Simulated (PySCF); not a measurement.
Cl2Hg, charge +1, doublet, at a GFN2-xTB geometry (such geometries of metal compounds can be far from the true shape) (a state made from the parent by changing its charge; the spin is typed, not shown lowest) (core potentials on Hg); PBE0/def2-SVP, IEF-PCM(dichloromethane) (PySCF).

PySCF was given this input:
```python
from pyscf import gto, scf, dft, solvent

mol = gto.M(
    atom='''
Hg    0.000000    0.000000    0.000000
Cl    0.000000    0.000000    2.413138
Cl   -0.000000   -0.000000   -2.413138
''',
    basis='def2-svp',
    ecp={'Hg': 'def2-svp'},
    charge=1,
    spin=1,
    verbose=4,
)

mf = dft.UKS(mol)
mf.xc = 'pbe0'
mf = mf.PCM()
mf.with_solvent.method = 'IEF-PCM'
mf.with_solvent.eps = 8.93
mf.kernel()
mf.analyze()
```

The log (banner, timings and long lists left out):

```
PySCF version 2.14.0

[INPUT] verbose = 4
[INPUT] num. atoms = 3
[INPUT] num. electrons = 53
[INPUT] charge = 1
[INPUT] spin (= nelec alpha-beta = 2S) = 1
[INPUT] symmetry False subgroup None
[INPUT] Mole.unit = angstrom
[INPUT] Symbol           X                Y                Z      unit          X                Y                Z       unit  Magmom
[...]
nuclear repulsion = 180.804666124996
number of shells = 28
number of NR pGTOs = 129
number of NR cGTOs = 68
basis = def2-svp
ecp = {'Hg': 'def2-svp'}

******** <class 'pyscf.solvent._attach_solvent.PCMUKS'> ********
method = PCMUKS
initial guess = minao
damping factor = 0
level_shift factor = 0
DIIS = <class 'pyscf.scf.diis.CDIIS'>
diis_start_cycle = 1
diis_space = 8
diis_damp = 0
SCF conv_tol = 1e-09
SCF conv_tol_grad = None
SCF max_cycles = 50
direct_scf = True
direct_scf_tol = 1e-13
number electrons alpha = 27  beta = 26
XC library pyscf.dft.libxc version 7.1.2
    S. Lehtola, C. Steigemann, M. J. T. Oliveira, and M. A. L. Marques,  SoftwareX 7, 1–5 (2018)
XC functionals = pbe0
    C. Adamo and V. Barone,  J. Chem. Phys. 110, 6158 (1999)
    M. Ernzerhof and G. E. Scuseria,  J. Chem. Phys. 110, 5029 (1999)
radial grids:
    Treutler-Ahlrichs [JCP 102, 346 (1995); DOI:10.1063/1.469408] (M4) radial grids

becke partition: Becke, JCP 88, 2547 (1988); DOI:10.1063/1.454033
pruning grids: <function nwchem_prune>
grids dens level: 3
symmetrized grids: False
atomic radii adjust function: <function treutler_atomic_radii_adjust>
small_rho_cutoff = 0
******** <class 'pyscf.solvent.pcm.PCM'> (In testing) ********

WARN: PCM is an experimental feature. It is still in testing.
Features and APIs may be changed in the future.

lebedev_order = 29 (302 grids per sphere)
eps = 8.93
frozen = False
Set gradient conv threshold to 3.16228e-05
tot grids = 61504
PCM E_diel = -0.284440524745309
Solvent Energy = -0.284440524745309
init E= -1061.87527443791

PCM E_diel = -0.0816595869565366
Solvent Energy = -0.0816595869565366
cycle= 1 E= -1072.40170710374  delta_E= -10.5  |g|= 1.11  |ddm|= 11.4

PCM E_diel = -0.334437052158523
Solvent Energy = -0.334437052158523
cycle= 2 E= -1070.76494050823  delta_E= 1.64  |g|= 2.22  |ddm|= 3.75
PCM E_diel = -0.111418622039889
Solvent Energy = -0.111418622039889
cycle= 3 E= -1073.04395824696  delta_E= -2.28  |g|= 0.0875  |ddm|= 2.14
PCM E_diel = -0.122511526265431
Solvent Energy = -0.122511526265431
cycle= 4 E= -1073.04944210625  delta_E= -0.00548  |g|= 0.0432  |ddm|= 0.296
PCM E_diel = -0.120941385862457
Solvent Energy = -0.120941385862457
cycle= 5 E= -1073.05040944742  delta_E= -0.000967  |g|= 0.00422  |ddm|= 0.0583
PCM E_diel = -0.121087399222554
Solvent Energy = -0.121087399222554
cycle= 6 E= -1073.0504272657  delta_E= -1.78e-05  |g|= 0.000881  |ddm|= 0.0106
PCM E_diel = -0.12104685816348
Solvent Energy = -0.12104685816348
cycle= 7 E= -1073.05042822123  delta_E= -9.56e-07  |g|= 0.000321  |ddm|= 0.00297
PCM E_diel = -0.121070134315269
Solvent Energy = -0.121070134315269
cycle= 8 E= -1073.05042833171  delta_E= -1.1e-07  |g|= 8.62e-05  |ddm|= 0.000819
PCM E_diel = -0.121068906059114
Solvent Energy = -0.121068906059114
cycle= 9 E= -1073.05042835475  delta_E= -2.3e-08  |g|= 1.38e-05  |ddm|= 0.000669
PCM E_diel = -0.121068463191804
Solvent Energy = -0.121068463191804
cycle= 10 E= -1073.05042835519  delta_E= -4.39e-10  |g|= 2.06e-06  |ddm|= 9.89e-05
PCM E_diel = -0.121068209158785
Solvent Energy = -0.121068209158785
Extra cycle  E= -1073.05042835519  delta_E= -2.05e-12  |g|= 2.07e-06  |ddm|= 7e-06
converged SCF energy = -1073.05042835519  <S^2> = 0.7542066  2S+1 = 2.0042022
**** SCF Summaries ****
Total Energy =                       -1073.050428355189297
Nuclear Repulsion Energy =             180.804666124995805
One-electron Energy =                -1887.030317690011998
Two-electron Energy =                  633.296291418985675
Two-electron Coulomb Energy =          703.079281374421384
DFT Exchange-Correlation Energy =      -69.782989955435681
**** MO energy ****
                             alpha | beta                alpha | beta
[...]
spin_pop of  0 Hg 5s       -0.00001
spin_pop of  0 Hg 6s       -0.02145
spin_pop of  0 Hg 7s       -0.00051
spin_pop of  0 Hg 8s       -0.00001
spin_pop of  0 Hg 9s       -0.00001
spin_pop of  0 Hg 10s       -0.00023
spin_pop of  0 Hg 5px      -0.00005
spin_pop of  0 Hg 5py      -0.00006
spin_pop of  0 Hg 5pz       0.00002
spin_pop of  0 Hg 6px      -0.00353
spin_pop of  0 Hg 6py      -0.00036
spin_pop of  0 Hg 6pz      -0.00093
spin_pop of  0 Hg 7px      -0.00402
spin_pop of  0 Hg 7py      -0.00049
spin_pop of  0 Hg 7pz       0.00004
spin_pop of  0 Hg 5dxy      0.00368
spin_pop of  0 Hg 5dyz      0.06528
spin_pop of  0 Hg 5dz^2     0.00082
spin_pop of  0 Hg 5dxz      0.00082
spin_pop of  0 Hg 5dx2-y2    0.00092
spin_pop of  0 Hg 6dxy     -0.00002
spin_pop of  0 Hg 6dyz      0.00391
spin_pop of  0 Hg 6dz^2    -0.00083
spin_pop of  0 Hg 6dxz     -0.00082
spin_pop of  0 Hg 6dx2-y2   -0.00065
spin_pop of  0 Hg 5f-3      0.00000
spin_pop of  0 Hg 5f-2     -0.00000
spin_pop of  0 Hg 5f-1     -0.00001
spin_pop of  0 Hg 5f+0     -0.00005
spin_pop of  0 Hg 5f+1      0.00000
spin_pop of  0 Hg 5f+2      0.00000
spin_pop of  0 Hg 5f+3      0.00000
spin_pop of  1 Cl 1s       -0.00000
spin_pop of  1 Cl 2s       -0.00000
spin_pop of  1 Cl 3s        0.00087
spin_pop of  1 Cl 4s       -0.00012
spin_pop of  1 Cl 2px       0.00002
spin_pop of  1 Cl 2py      -0.00000
spin_pop of  1 Cl 2pz       0.00000
spin_pop of  1 Cl 3px       0.46533
spin_pop of  1 Cl 3py       0.00357
spin_pop of  1 Cl 3pz       0.00893
spin_pop of  1 Cl 4px       0.00082
spin_pop of  1 Cl 4py       0.00004
spin_pop of  1 Cl 4pz      -0.00006
spin_pop of  1 Cl 3dxy      0.00001
spin_pop of  1 Cl 3dyz     -0.00000
spin_pop of  1 Cl 3dz^2    -0.00006
spin_pop of  1 Cl 3dxz     -0.00022
spin_pop of  1 Cl 3dx2-y2    0.00016
spin_pop of  2 Cl 1s       -0.00000
spin_pop of  2 Cl 2s       -0.00000
spin_pop of  2 Cl 3s        0.00087
spin_pop of  2 Cl 4s       -0.00012
spin_pop of  2 Cl 2px       0.00002
spin_pop of  2 Cl 2py      -0.00000
spin_pop of  2 Cl 2pz       0.00000
spin_pop of  2 Cl 3px       0.46533
spin_pop of  2 Cl 3py       0.00357
spin_pop of  2 Cl 3pz       0.00893
spin_pop of  2 Cl 4px       0.00082
spin_pop of  2 Cl 4py       0.00004
spin_pop of  2 Cl 4pz      -0.00006
spin_pop of  2 Cl 3dxy      0.00001
spin_pop of  2 Cl 3dyz     -0.00000
spin_pop of  2 Cl 3dz^2    -0.00006
spin_pop of  2 Cl 3dxz     -0.00022
spin_pop of  2 Cl 3dx2-y2    0.00016
In total            27.00000 | 26.00000

WARN: System has nonzero charge 1; the dipole moment is origin-dependent.
Location of origin: [0. 0. 0.]

Dipole moment(X, Y, Z, Debye): -0.00000, -0.00000, -0.00000
```
